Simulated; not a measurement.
Isolated molecules relaxed with PBE0-D4/def2-TZVP; ΔE leaves out vibrations. CCSD(T)/CBS adds triple-zeta CCSD(T) − MP2 to the extrapolated MP2 energy (def2 sets, frozen cores). This one scheme is used for every species. DFT in def2-TZVPP. B3LYP here is the variant with VWN-RPA as its local correlation; programs differ in this. For Se outer-core shells are correlated without core-valence functions, which leaves a few kJ/mol of doubt a bond. Scalar relativity is left out up to krypton. One conformer a species, not always the lowest.

`FB(F)N([SiH3])[SiH3]` + `C[SeH]` → `C[Se]B(F)F` + `[SiH3]N[SiH3]`  (ligand exchange at a B–N bond)

(1) Is it downhill or uphill in electronic energy at CCSD(T)/CBS, and by how much? (An estimate is asked.)

(2) What do these levels give: LDA (SPW92), BLYP-D4, r2SCAN-D4, B97M-V, B3LYP-D4, r2SCANh-D4? (Estimate.)

Largest T1 diagnostic among the species: 0.012.

Answers

(1) The program gave: Uphill: ΔE = +45.1 kJ/mol.

(2) The calculation gave: LDA (SPW92) 45.2, BLYP-D4 42.5, r2SCAN-D4 43.0, B97M-V 43.9, B3LYP-D4 46.5, r2SCANh-D4 44.4 kJ/mol.

Leaving LDA and LC-ωPBE aside and taking each functional with its dispersion term where it has one, the values, not all of them listed here, spread over 15.8 kJ/mol, from revPBE-D4 to BHLYP-D4. LDA lies +9.8 kJ/mol from PBE without D4. At CCSD(T), def2-SVP lies +16.5 kJ/mol from the extrapolated value and def2-TZVPP +2.4 kJ/mol. The D4 term adds +3.3 kJ/mol with B3LYP and +1.9 kJ/mol with PBE0; it sums over pairs of atoms, weighted by their polarisabilities, and B3LYP, whose exchange is more repulsive, gets the larger term.

Wall times of runs on species here (6 to 12 atoms): BLYP-D4/def2-TZVPP single point (4 runs), 1.4 to 3.5 s each; LC-wPBE/def2-TZVPP single point (3 runs), 2.2 to 4.3 s each; r2SCANh-D4/def2-TZVPP single point (4 runs), 3.1 to 7.5 s each; PBE0-D4/def2-TZVP vibrational analysis (4 runs), 43 s to 3.5 min each. They ran on 2 to 4 threads of Arm Neoverse V1 or Arm Neoverse V2 (where recorded). Some hosts were shared with other jobs. The program was a development build.
